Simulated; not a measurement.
Values are calculated unless marked as measured or tabulated.
Task: Coherent X-ray form factor from a spherical all-electron density. Level of theory: non-relativistic Kohn-Sham, LDA (Slater exchange, Perdew-Wang correlation), spin-unpolarised, spherical densities, point nucleus (a radial shooting solver on a logarithmic mesh with Libxc functionals).

sin(theta)/lambda (1/angstrom)  f0 (electrons)
0.05                                    93.056
0.1                                     90.401
0.15                                    86.493
0.2                                     81.903
0.25                                    77.138
0.3                                     72.549
0.4                                     64.462
0.5                                     57.814
0.6                                     52.229
0.8                                     43.355
1                                       36.845
1.25                                    30.698
1.5                                     25.632
2                                       18.093

The species is in the configuration that NIST lists as its ground one. Which atom or ion scatters so?

Result: The berkelium ion Bk3+, [Rn] 5f8. Extrapolating in s^2 from the first two rows gives f0(0) = 93.9, near the electron count 94; among species with that count, the fall with angle is slower the higher Z, and the table is that of Z = 97; from so few rows the species is fixed only to a neighbour or two.

Cost: the calculation behind this took 0.16 s of wall time on one thread (processor not recorded).
